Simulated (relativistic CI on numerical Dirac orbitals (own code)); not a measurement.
Line list: Electric-dipole lines, Sg⁸⁹⁺

These numbers are calculated, not measured: Dirac-Coulomb-Breit CI, orbitals from a KLI potential per configuration, model QED (radiative potential, 1s self-energy scaled to tabulated hydrogen-like ionisation energies), unscaled Slater integrals (own radial code, finite nucleus).

CI space (outside the closed core [Ne]): 3s²3p⁵, 3s²3p⁴3d, 3s3p⁶, 3s3p⁵3d, 3s3p⁴3d², 3p⁶3d, 3s²3p⁴4s, 3s²3p³3d4p, 3s²3p⁴4p, 3s3p⁴3d4s, 3p⁶4s, 3s²3p⁴4d, 3s²3p⁴4f, 3p⁶4p, 3s3p⁵4s, 3s3p⁵4p, 3p⁵3d4p, 3s3p⁵4d, 3s3p⁵4f, 3s²3p⁴5s, 3s²3p³4s4p, 3s²3p⁴5p, 3s²3p⁴5d, 3s²3p⁴5f, 3s²3p⁴5g, 3s3p⁴4s², 3s²3p⁴6s, 3s3p⁵5s, 3s²3p³3d², 3s²3p²3d³, 3s3p³3d³, 3s²3p²3d²4s, 3s²3p²3d²4p, 3s²3p²3d²4d, 3p⁵3d², 3p⁴3d³, 3p⁴3d²4s, 3p⁴3d²4p, 3p⁴3d²4d, 3s²3p³3d4s, 3s3p³3d²4s, 3s²3p²3d4s², 3s²3p²3d4s4p, 3s²3p²3d4s4d, 3p⁵3d4s, 3p⁴3d4s², 3p⁴3d4s4p, 3p⁴3d4s4d, 3s²3p³4s², 3s3p³3d4s², 3s²3p²4s²4p, 3s²3p²4s²4d, 3s²3p³4p², 3s²3p²3d4p², 3s3p³3d4p², 3s²3p²4s4p², 3s²3p²4p³, 3s²3p²4p²4d. Double excitations out of closed p, d and f shells are left out; levels of such configurations are missing from the list, as are those of other unlisted configurations, and high levels can miss mixing partners. These lack a partner that the ground configuration has and come out too high: 3s²3p⁴4f, 3s3p⁵4p, 3s3p⁵4d, 3s3p⁵4f, 3s²3p⁴5s.

| λ vac (nm) | Lower | Upper | A (s⁻¹) | E lower (eV) | E upper (eV) |
| --- | --- | --- | --- | --- | --- |
| 0.46398 | 3s²3p³3d² ²F°5/2 [8] | 3s²3p²3d³ ²D3/2 [165] | 1.10e+14 | 790.85 | 3463.04 |
| 0.46636 | 3s²3p³3d² ²G°7/2 [9] | 3s²3p²3d³ ²F5/2 [160] | 1.71e+14 | 791.07 | 3449.60 |
| 0.46699 | 3s²3p³3d² ⁴G°9/2 [18] | 3s²3p²3d³ ⁴D7/2 [264] | 9.78e+13 | 1189.42 | 3844.37 |
| 0.46771 | 3s²3p³3d² ⁴F°7/2 [19] | 3s²3p²3d³ ⁴D5/2 [267] | 1.08e+14 | 1198.16 | 3849.06 |
| 0.46816 | 3s²3p³3d² ²G°9/2 [30] | 3s²3p²3d³ ²F7/2 [284] | 1.78e+14 | 1253.64 | 3901.99 |
| 0.46843 | 3s²3p³3d² ²H°11/2 [21] | 3s²3p²3d³ ²G9/2 [274] | 1.70e+14 | 1217.07 | 3863.90 |
| 0.46880 | 3s²3p⁴3d ²F7/2 [4] | 3s²3p³3d² ²D°5/2 [96] | 1.82e+14 | 390.44 | 3035.17 |
| 0.46891 | 3s²3p³3d² ²F°7/2 [26] | 3s²3p²3d³ ²D5/2 [277] | 1.37e+14 | 1226.54 | 3870.65 |
| 0.46948 | 3s²3p³3d² ⁴G°11/2 [34] | 3s²3p²3d³ ⁴F9/2 [400] | 1.35e+14 | 1622.99 | 4263.90 |
| 0.46948 | 3s²3p⁴3d ²D3/2 [2] | 3s²3p³3d² ⁴P°1/2 [92] | 1.91e+14 | 378.17 | 3019.07 |
| 0.47006 | 3s²3p⁴3d ⁴F9/2 [12] | 3s²3p³3d² ⁴D°7/2 [158] | 1.53e+14 | 795.63 | 3433.27 |
| 0.47030 | 3s²3p³3d² ⁴G°9/2 [18] | 3s²3p²3d³ ²G9/2 [255] | 7.16e+13 | 1189.42 | 3825.69 |
| 0.47050 | 3s²3p⁴3d ⁴D5/2 [3] | 3s²3p³3d² ⁴D°3/2 [94] | 1.32e+14 | 389.22 | 3024.38 |
| 0.47060 | 3s²3p³3d² ²F°7/2 [26] | 3s²3p²3d³ ²F7/2 [272] | 1.14e+14 | 1226.54 | 3861.14 |
| 0.47070 | 3s²3p⁴3d ²D3/2 [6] | 3s²3p³3d² ²D°3/2 [98] | 1.75e+14 | 424.47 | 3058.52 |
| 0.47093 | 3s²3p⁴3d ²D5/2 [17] | 3s²3p³3d² ²P°3/2 [170] | 1.69e+14 | 860.76 | 3493.54 |
| 0.47112 | 3s²3p³3d² ²G°9/2 [30] | 3s²3p²3d³ ²G9/2 [280] | 1.43e+14 | 1253.64 | 3885.34 |
| 0.47144 | 3s²3p⁴3d ²F7/2 [11] | 3s²3p³3d² ²D°5/2 [156] | 1.39e+14 | 793.82 | 3423.74 |
| 0.47148 | 3s²3p³3d² ²H°11/2 [21] | 3s²3p²3d³ ²H11/2 [266] | 1.89e+14 | 1217.07 | 3846.78 |
| 0.47169 | 3s²3p³3d² ²P°3/2 [14] | 3s²3p²3d³ ²D3/2 [165] | 1.37e+14 | 834.53 | 3463.04 |
| 0.47193 | 3s²3p⁵ ²P°3/2 [1] | 3s²3p⁴3d ²P1/2 [69] | 2.11e+14 | 0.00 | 2627.15 |
| 0.47295 | 3s²3p⁴3d ²F7/2 [4] | 3s²3p³3d² ²F°7/2 [91] | 1.44e+14 | 390.44 | 3011.94 |
| 0.47312 | 3s²3p⁴3d ⁴D5/2 [3] | 3s²3p³3d² ²D°5/2 [90] | 7.31e+13 | 389.22 | 3009.76 |
| 0.47399 | 3s²3p⁴3d ²D5/2 [17] | 3s²3p³3d² ²F°7/2 [168] | 1.06e+14 | 860.76 | 3476.54 |
| 0.47404 | 3s²3p⁴3d ⁴F9/2 [12] | 3s²3p³3d² ²G°9/2 [153] | 6.75e+13 | 795.63 | 3411.09 |
| 0.47405 | 3s²3p⁴3d ²F7/2 [11] | 3s²3p³3d² ²F°7/2 [151] | 7.66e+13 | 793.82 | 3409.25 |
| 0.47531 | 3s²3p⁴3d ²D5/2 [15] | 3s²3p³3d² ²F°7/2 [162] | 9.05e+13 | 843.63 | 3452.10 |
| 0.47571 | 3s²3p³3d² ⁴G°11/2 [34] | 3s²3p²3d³ ⁴H13/2 [378] | 8.87e+13 | 1622.99 | 4229.29 |
| 0.47627 | 3s²3p⁵ ²P°3/2 [1] | 3s²3p⁴3d ²D3/2 [68] | 8.29e+13 | 0.00 | 2603.26 |
| 0.47664 | 3s²3p³3d² ²F°5/2 [8] | 3s3p⁴3d² ²D3/2 [141] | 8.37e+13 | 790.85 | 3392.07 |
| 0.47685 | 3s²3p³3d² ²G°7/2 [9] | 3s²3p²3d³ ²G7/2 [139] | 1.48e+14 | 791.07 | 3391.16 |
| 0.47699 | 3s²3p⁴3d ⁴F9/2 [12] | 3s²3p³3d² ²H°11/2 [144] | 7.61e+13 | 795.63 | 3394.94 |
| 0.47729 | 3s²3p⁴3d ⁴F9/2 [12] | 3s²3p³3d² ²G°9/2 [143] | 4.41e+13 | 795.63 | 3393.31 |
| 0.47755 | 3s²3p⁵ ²P°3/2 [1] | 3s²3p⁴3d ²D5/2 [67] | 8.06e+13 | 0.00 | 2596.28 |
| 0.47755 | 3s²3p⁴3d ²F7/2 [11] | 3s²3p³3d² ⁴F°9/2 [138] | 5.79e+13 | 793.82 | 3390.08 |
| 0.47849 | 3s²3p³3d² ²F°5/2 [8] | 3s²3p²3d³ ⁴F5/2 [135] | 9.16e+13 | 790.85 | 3382.01 |
| 0.48193 | 3s²3p³3d² ⁴F°7/2 [19] | 3s3p⁴3d² ⁴D7/2 [224] | 7.44e+13 | 1198.16 | 3770.82 |
| 0.48303 | 3s²3p⁴3d ²D3/2 [2] | 3s3p⁵3d ²D°3/2 [81] | 5.03e+13 | 378.17 | 2944.98 |
| 0.48600 | 3s²3p⁴3d ²D3/2 [2] | 3s²3p³3d² ⁴G°5/2 [77] | 4.09e+13 | 378.17 | 2929.27 |
| 0.48733 | 3s²3p⁴3d ⁴D5/2 [3] | 3s²3p³3d² ⁴H°7/2 [78] | 3.49e+13 | 389.22 | 2933.36 |
| 0.48892 | 3s²3p³3d² ²F°5/2 [8] | 3s3p⁴3d² ²G7/2 [115] | 4.62e+13 | 790.85 | 3326.71 |
| 0.49156 | 3s²3p²3d³ ²H9/2 [38] | 3s3p³3d³ ²H°11/2 [328] | 8.83e+13 | 1641.58 | 4163.84 |
| 1.4363 | 3s²3p⁴3d ²F7/2 [4] | 3s²3p³3d² ²G°9/2 [30] | 4.39e+12 | 390.44 | 1253.64 |
| 1.4404 | 3s²3p⁵ ²P°3/2 [1] | 3s²3p⁴3d ²D5/2 [17] | 5.06e+12 | 0.00 | 860.76 |
| 1.4476 | 3s²3p⁴3d ⁴D5/2 [3] | 3s²3p³3d² ²G°7/2 [27] | 3.84e+12 | 389.22 | 1245.72 |

Terms are leading LS components. Brackets give the number of a level in order of energy, since labels repeat. The list gives strong lines, with weight on those to low levels, without lines whose two gauges differ by over a factor of 2.5, among the lowest 400 of 10092 levels, so that lines to higher ones, which can be the strongest, are missing. Levels whose partners in the same complex of configurations lie outside the list can be far off, and so can their lines. Rates are taken at the computed energies, electric ones in the length gauge.

At this charge energies of transitions that change n are usually good to better than 1 %, and those within a shell (Δn = 0) to a few per cent.

LS names give the leading component of a level, which can be under half, so a name can repeat, a term be missing and a line seem to break the LS rules.

Timing: the run behind this took 23 s of wall time on one thread of Arm Neoverse N1. The host was shared with other jobs.
